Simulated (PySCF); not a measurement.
Compound: C5H8AsN.
InChI=1S/C5H8AsN/c6-5-7-3-1-2-4-7/h1-4H,5-6H2

Torsions of this conformer, `[AsH2:1][CH2:2][n:3]1[cH:4][cH:5][cH:6][cH:7]1`: As1–C2–N3–C4 -89°, H–As1–C2–N3 43°, H–As1–C2–N3 -47°.

The closed-shell ground state was solved at several levels (PySCF, density fitting, gas phase). Isolated species at its GFN2-xTB geometry (one conformer only). Relativistic effects, spin–orbit coupling among them, are left out although an element past zinc is present.

```csv
level,basis functions,total energy (Eh),HOMO (eV),LUMO (eV),gap (eV),dipole (D)
PBE0/pcSseg-1,183,-2485.1087,-6.14,0.03,6.17,1.28
B3LYP/pcJ-1 (pcSseg-1 on As),283,-2485.7682,-5.89,-0.15,5.74,1.36
```

Q: Estimate the row for wB97X-D/def2-SVPD, a basis of 222 functions; the other rows only guide the guess.

A: Total energy -2485.4764 Eh, HOMO -7.97 eV, LUMO 1.57 eV, gap 9.54 eV, dipole 1.33 D.

Q: Over all these levels, which gives the widest orbital gap and which the narrowest?

A: wB97X-D/def2-SVPD (range-separated hybrid) has the widest, 9.54 eV, and B3LYP/pcJ-1 (pcSseg-1 on As) (global hybrid, 20 % exact exchange) the narrowest, 5.74 eV. Functional and basis both differ between the two, so the spread mixes both effects.

Q: How far do the dipole and the HOMO energy spread over the levels?

A: The dipole runs from 1.28 to 1.36 D (mean 1.32 D) and the HOMO from -7.97 to -5.89 eV.

The pairwise dispersion term of wB97X-D wasn't added to the energies; at a given geometry it leaves orbitals and properties as they are.

Run times: 3 timed runs behind this (inputs of 15 atoms) needed 47 s to 2.4 min of wall time each, on one thread of various Arm Neoverse and Intel Xeon processors. Among them: PBE0/pcSseg-1 NMR shielding, 47 s; TDDFT wB97X-D/def2-SVPD, 57 s. The times give a sense of scale, and aren't a controlled comparison. The hosts were shared with other jobs.
